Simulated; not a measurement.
## Nudged elastic band run: CH3NOSi

Input:

```yaml
crystal:
  periodic: [false, false, false]
  atoms:
    - { symbol: "N", position_ang: [-1.057392, 1.399658, 0.137355] }
    - { symbol: Si, position_ang: [-0.253277, 0.315879, -0.972801] }
    - { symbol: C, position_ang: [0.601882, -0.950457, -0.132008] }
    - { symbol: O, position_ang: [0.988193, -2.188656, -0.07284] }
    - { symbol: H, position_ang: [-1.198376, 2.369574, -0.148659] }
    - { symbol: H, position_ang: [-1.051327, 1.298199, 1.153373] }
    - { symbol: H, position_ang: [1.970306, -2.244186, 0.03559] }
basis:
  gaussian: { orbitals: def2-SVP }
hamiltonian:
  xc: pbe
  dispersion: d4
neb:
  order_check: false
  images: 7
  f_tol: 0.05
  max_iterations: 60
  initial_path: idpp
  final_atoms:
    - { symbol: "N", position_ang: [-0.87263624, 1.51921085, 0.15787767] }
    - { symbol: Si, position_ang: [-0.03668941, 0.45719991, -0.94942568] }
    - { symbol: C, position_ang: [0.64199726, -0.92424541, -0.12852183] }
    - { symbol: O, position_ang: [1.60544159, -1.78584027, -0.00341685] }
    - { symbol: H, position_ang: [-1.6520947, 2.07403927, -0.19869465] }
    - { symbol: H, position_ang: [-0.94071653, 1.36982203, 1.16578377] }
    - { symbol: H, position_ang: [1.25470703, -2.71017537, -0.04359243] }
```

Launched with:

```bash
$ dft run input.yaml --threads 1 --pin off --max-ram 2048MiB --backend cpu --events-out ev --progress --plain --runs-dir out
```

Output, in part (warnings, iteration lines, the closing report on the highest movable image, with atoms numbered from 0):

```
NEB end point (image 0): max|allowed force component| = 6.051e-3 eV/Å (the criterion of neb.relax_end_points is 1.000e-2)
NEB end point (image 8): max|allowed force component| = 8.009e-3 eV/Å (the criterion of neb.relax_end_points is 1.000e-2)
NEB iter   1: max|band force component| = 2.301e0 eV/Å  barrier→ = 1.3982 eV  barrier← = 1.3981 eV  Δτ_max = 0.0874 Å  (308 SCF iters)
NEB iter   2: max|band force component| = 7.927e-1 eV/Å  barrier→ = 1.3233 eV  barrier← = 1.3233 eV  Δτ_max = 0.0738 Å  (215 SCF iters)
NEB iter   3: max|band force component| = 3.290e-1 eV/Å  barrier→ = 1.3090 eV  barrier← = 1.3090 eV  CI = image 4  Δτ_max = 0.0718 Å  (213 SCF iters)
NEB iter   4: max|band force component| = 4.951e-1 eV/Å  barrier→ = 1.2963 eV  barrier← = 1.2963 eV  CI = image 4  Δτ_max = 0.0360 Å  (207 SCF iters)
NEB iter   5: max|band force component| = 6.913e-1 eV/Å  barrier→ = 1.2732 eV  barrier← = 1.2732 eV  CI = image 4  Δτ_max = 0.0725 Å  (213 SCF iters)
NEB iter   6: max|band force component| = 1.012e0 eV/Å  barrier→ = 1.2002 eV  barrier← = 1.2002 eV  CI = image 4  Δτ_max = 0.1458 Å  (215 SCF iters)
NEB iter   7: max|band force component| = 1.204e0 eV/Å  barrier→ = 1.0161 eV  barrier← = 1.0161 eV  CI = image 4  Δτ_max = 0.2000 Å  (232 SCF iters)
NEB iter   8: max|band force component| = 7.037e-1 eV/Å  barrier→ = 0.8027 eV  barrier← = 0.8027 eV  CI = image 4  Δτ_max = 0.2000 Å  (221 SCF iters)
NEB iter   9: max|band force component| = 2.750e-1 eV/Å  barrier→ = 0.7508 eV  barrier← = 0.7508 eV  CI = image 4  Δτ_max = 0.0451 Å  (222 SCF iters)
NEB iter  10: max|band force component| = 1.066e-1 eV/Å  barrier→ = 0.7426 eV  barrier← = 0.7425 eV  CI = image 4  Δτ_max = 0.0438 Å  (215 SCF iters)
NEB iter  11: max|band force component| = 8.357e-2 eV/Å  barrier→ = 0.7401 eV  barrier← = 0.7401 eV  CI = image 4  Δτ_max = 0.1839 Å  (214 SCF iters)
NEB iter  12: max|band force component| = 7.432e-1 eV/Å  barrier→ = 0.7391 eV  barrier← = 0.7391 eV  CI = image 4  Δτ_max = 0.1044 Å  (224 SCF iters)
NEB iter  13: max|band force component| = 3.809e-1 eV/Å  barrier→ = 0.7367 eV  barrier← = 0.7367 eV  CI = image 4  Δτ_max = 0.0991 Å  (232 SCF iters)
NEB iter  14: max|band force component| = 1.128e-1 eV/Å  barrier→ = 0.7341 eV  barrier← = 0.7341 eV  CI = image 4  Δτ_max = 0.1927 Å  (214 SCF iters)
NEB iter  15: max|band force component| = 2.154e-1 eV/Å  barrier→ = 0.7308 eV  barrier← = 0.7308 eV  CI = image 4  Δτ_max = 0.0855 Å  (221 SCF iters)
NEB iter  16: max|band force component| = 1.497e-1 eV/Å  barrier→ = 0.7261 eV  barrier← = 0.7261 eV  CI = image 4  Δτ_max = 0.0675 Å  (217 SCF iters)
NEB iter  17: max|band force component| = 1.329e-1 eV/Å  barrier→ = 0.7181 eV  barrier← = 0.7181 eV  CI = image 4  Δτ_max = 0.0861 Å  (213 SCF iters)
NEB iter  18: max|band force component| = 1.409e-1 eV/Å  barrier→ = 0.7084 eV  barrier← = 0.7084 eV  CI = image 4  Δτ_max = 0.0994 Å  (213 SCF iters)
NEB iter  19: max|band force component| = 1.201e-1 eV/Å  barrier→ = 0.6959 eV  barrier← = 0.6959 eV  CI = image 4  Δτ_max = 0.0993 Å  (214 SCF iters)
NEB iter  20: max|band force component| = 1.321e-1 eV/Å  barrier→ = 0.6863 eV  barrier← = 0.6862 eV  CI = image 4  Δτ_max = 0.0995 Å  (214 SCF iters)
NEB iter  21: max|band force component| = 1.488e-1 eV/Å  barrier→ = 0.6824 eV  barrier← = 0.6824 eV  CI = image 4  Δτ_max = 0.0497 Å  (214 SCF iters)
NEB iter  22: max|band force component| = 1.451e-1 eV/Å  barrier→ = 0.6805 eV  barrier← = 0.6805 eV  CI = image 4  Δτ_max = 0.0498 Å  (212 SCF iters)
NEB iter  23: max|band force component| = 1.267e-1 eV/Å  barrier→ = 0.6788 eV  barrier← = 0.6788 eV  CI = image 4  Δτ_max = 0.0498 Å  (214 SCF iters)
NEB iter  24: max|band force component| = 1.016e-1 eV/Å  barrier→ = 0.6763 eV  barrier← = 0.6762 eV  CI = image 4  Δτ_max = 0.0994 Å  (213 SCF iters)
NEB iter  25: max|band force component| = 7.614e-2 eV/Å  barrier→ = 0.6736 eV  barrier← = 0.6736 eV  CI = image 4  Δτ_max = 0.0992 Å  (207 SCF iters)
NEB iter  26: max|band force component| = 1.244e-1 eV/Å  barrier→ = 0.6694 eV  barrier← = 0.6694 eV  CI = image 4  Δτ_max = 0.0498 Å  (216 SCF iters)
NEB iter  27: max|band force component| = 1.081e-1 eV/Å  barrier→ = 0.6647 eV  barrier← = 0.6647 eV  CI = image 4  Δτ_max = 0.0501 Å  (214 SCF iters)
NEB iter  28: max|band force component| = 1.332e-1 eV/Å  barrier→ = 0.6588 eV  barrier← = 0.6588 eV  CI = image 4  Δτ_max = 0.0501 Å  (212 SCF iters)
NEB iter  29: max|band force component| = 1.596e-1 eV/Å  barrier→ = 0.6521 eV  barrier← = 0.6521 eV  CI = image 4  Δτ_max = 0.0255 Å  (215 SCF iters)
NEB iter  30: max|band force component| = 1.429e-1 eV/Å  barrier→ = 0.6485 eV  barrier← = 0.6485 eV  CI = image 4  Δτ_max = 0.0492 Å  (212 SCF iters)
NEB iter  31: max|band force component| = 9.511e-2 eV/Å  barrier→ = 0.6427 eV  barrier← = 0.6427 eV  CI = image 4  Δτ_max = 0.0487 Å  (215 SCF iters)
NEB iter  32: max|band force component| = 1.035e-1 eV/Å  barrier→ = 0.6407 eV  barrier← = 0.6407 eV  CI = image 4  Δτ_max = 0.0245 Å  (215 SCF iters)
NEB iter  33: max|band force component| = 8.808e-2 eV/Å  barrier→ = 0.6405 eV  barrier← = 0.6405 eV  CI = image 4  Δτ_max = 0.0244 Å  (203 SCF iters)
NEB iter  34: max|band force component| = 5.325e-2 eV/Å  barrier→ = 0.6405 eV  barrier← = 0.6405 eV  CI = image 4  Δτ_max = 0.0249 Å  (205 SCF iters)
NEB iter  35: max|band force component| = 2.458e-2 eV/Å  barrier→ = 0.6405 eV  barrier← = 0.6405 eV  CI = image 4  Δτ_max = 0.0000 Å  (408 SCF iters)
Total energy: -12481.75800643 eV, -458.6961462967 hartree
Atom 0 at    -1.227056     1.334349     0.247052 Å, force     0.002452     0.001825    -0.000168 eV/Å
Atom 1 at     0.191966     0.430337    -0.243121 Å, force    -0.001428    -0.002763     0.001169 eV/Å
Atom 2 at     0.500618    -1.218534     0.111333 Å, force     0.002371    -0.000197     0.001273 eV/Å
Atom 3 at     1.323130    -2.239716    -0.012209 Å, force    -0.003569     0.004731    -0.001977 eV/Å
Atom 4 at    -1.850615     1.650518    -0.502295 Å, force     0.000731    -0.000971     0.000859 eV/Å
Atom 5 at    -1.076266     2.094574     0.917645 Å, force    -0.001727    -0.001050    -0.001341 eV/Å
Atom 6 at     2.138232    -2.051516    -0.518394 Å, force     0.001171    -0.001575     0.000185 eV/Å
Dipole moment:     0.182173     0.359783    -0.212365 e Å
```

The run converged. The profile has 2 maxima (images 4, 6) with wells between them (image 5): this band takes more than one step, which may be the mechanism or a detour left from its start path. A vibrational analysis at the climbing image gives one clearly imaginary mode, 669i cm⁻¹: a first-order saddle point.

Final band (atoms are numbered from 1 in the order of the input):

```
image  path coordinate (Å)  energy (eV)  dihedral Si2–C3–O4–H7 (°)
    0                 0.00         0.00                        125
    1                 0.48         0.03                         86
    2                 0.97         0.12                         80
    3                 1.46         0.30                         66
    4                 1.94         0.64                          0
    5                 2.86         0.12                        -75
    6                 3.77         0.16                        -89
    7                 4.68         0.15                       -106
    8                 5.59         0.00                       -126
```

The run took 4.7 min on 1 thread of Intel(R) Xeon(R) Platinum 8375C CPU @ 2.90GHz (Ice Lake), with other jobs on the host, peak memory 0.14 GiB.
